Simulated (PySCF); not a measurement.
Mapped SMILES: `[SH:1][SiH2:2][CH2:3][GeH3:4]`; H(Xn) means a hydrogen on atom n.

Geometry: PBE0-D3(BJ)/def2-SVP; GIAO shifts from PySCF 2.14, gas phase, non-relativistic, averaged over equivalent atoms.

At PBE0/pcSseg-1 (146 basis functions, 36 s wall time on 1 thread of an Arm Neoverse N1, shared host):
| atoms | δ (ppm) |
| --- | --- |
| S1 | -221.5 |
| Si2 | -20.9 |
| C3 | -3.4 |
| Ge4 | -228.4 |
| H(Si2) | 4.74 |
| H(Ge4) | 3.91 |
| H(S1) | 0.28 |
| H(C3) | 0.09 |

Scale: CS2 for $^{33}$S (σ = 495.66 ppm); $^{29}$Si (σ = 351.99 ppm) and $^{13}$C (σ = 184.41 ppm) and $^{1}$H (σ = 31.27 ppm) vs TMS; $^{73}$Ge (σ = 1330.28 ppm) against GeMe4 (reference shieldings calculated alike).

Predict the values at KT3/pcSseg-2 on the same geometry.

Results:


```
 atoms  δ at KT3/pcSseg-2  change
    S1             -175.9   +45.6
   Si2              -23.9    -3.0
    C3               -0.3    +3.1
   Ge4             -223.6    +4.8
H(Si2)               4.72   -0.02
H(Ge4)               3.81   -0.10
 H(S1)               0.09   -0.19
 H(C3)               0.29   +0.20
```

Referencing at the same level of theory: $^{33}$S (σ = 525.97 ppm) against CS2; $^{29}$Si (σ = 358.24 ppm) and $^{13}$C (σ = 181.31 ppm) and $^{1}$H (σ = 31.35 ppm) against TMS; $^{73}$Ge (σ = 1335.29 ppm) against GeMe4.

The largest change is at S1 (sulfur bonded to Si, H). Cost: 297 basis functions, 88 s wall time on 1 thread of an Arm Neoverse N1, shared host.

Relativistic effects, spin–orbit coupling among them, are left out; they matter for Ge and for the light atoms bonded to it.
